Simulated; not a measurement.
A geometry optimisation of C2H8BSi+ with r2SCAN-D4/def2-SVP

The starting geometry of this gas-phase singlet was optimised with GFN2-xTB; its bonds are those of `BC[SiH+]C`.

```xyz
12

C    -0.2744   -0.5602    0.4484
C     0.5541    2.5894    0.9638
B    -1.6361   -0.6377   -0.3731
Si   -0.0744    0.9267    1.5654
H    -2.1716   -1.6621   -0.5012
H    -2.0581    0.3296   -0.8683
H     0.4805   -0.5119   -0.3484
H    -0.0851   -1.4885    0.9960
H    -0.4770    0.7867    2.9580
H     0.2372    2.7943   -0.0611
H     1.6452    2.6298    0.9742
H     0.2001    3.4121    1.5898
```

Question: Where would you expect an optimisation with r2SCAN-D4/def2-SVP to take it?

Answer: A new bond forms, giving a structure given below by its coordinates. Distances that change by over a tenth: B3–H6 (1.17 → 1.30 Å). Contacts that close: B3–Si4 (2.94 → 2.21 Å).

The energy falls by 0.44 eV over 31 steps:

```csv
step,E − E(last) (eV)
1,0.438
4,0.263
8,0.247
11,0.228
14,0.130
18,0.010
21,0.004
24,0.002
28,0.000
31,0.000
```

Final geometry (Å):

```xyz
12

C     0.0295   -0.7464    0.4112
C     0.3583    2.4635    0.7341
B    -1.3935   -0.3794   -0.0619
Si   -0.1845    0.8206    1.3475
H    -2.1723   -0.7661   -0.8836
H    -1.8521    0.6685    0.5522
H     0.7696   -0.8924   -0.3920
H     0.0212   -1.6558    1.0436
H    -0.7234    0.6669    2.7159
H     0.5025    2.4785   -0.3570
H     1.3317    2.6936    1.2051
H    -0.3470    3.2565    1.0283
```

Frequencies at the end are all real (lowest 103 cm⁻¹). Run with an electronic-structure code, 68 s on 2 threads of Arm Neoverse V2, with other jobs on the host.
